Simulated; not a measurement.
Results of a calculation; reference values are marked as such.
Q: Isoelectronic series with 25 electrons, each ion in its NIST ground configuration. Level of theory: Dirac Kohn-Sham, PBE, spin-unpolarised, spherical densities, point nucleus; open shells fill j = l - 1/2 first (a radial shooting solver on a logarithmic mesh with Libxc functionals). Total energies (hartree) and mean radii <r> (bohr) (* marks an orbital that is empty in some or all of the ions):

| ion | configuration | E (hartree) | 4p3/2* | 4p1/2* | 4s1/2* | 3d5/2 | 3d3/2 |
|---|---|---|---|---|---|---|---|
| Md76+ | [Ar] 3d7 | -29584.5443 | 0.2592 | 0.2340 | 0.2403 | 0.1190 | 0.1137 |
| Lr78+ | [Ar] 3d7 | -31059.3791 | 0.2528 | 0.2268 | 0.2331 | 0.1163 | 0.1109 |
| Db80+ | [Ar] 3d7 | -32593.9394 | 0.2466 | 0.2199 | 0.2261 | 0.1137 | 0.1082 |
| Mt84+ | [Ar] 3d7 | -35859.4843 | 0.2351 | 0.2067 | 0.2128 | 0.1087 | 0.1030 |

Estimate the row of Bh82+ ([Ar] 3d7).

A: E (hartree) -34192.3668; 4p3/2* 0.2407; 4p1/2* 0.2132; 4s1/2* 0.2194; 3d5/2 0.1111; 3d3/2 0.1056.

Timing: 5 timed runs behind this needed 0.09 s of wall time each, on one thread (processor not recorded).
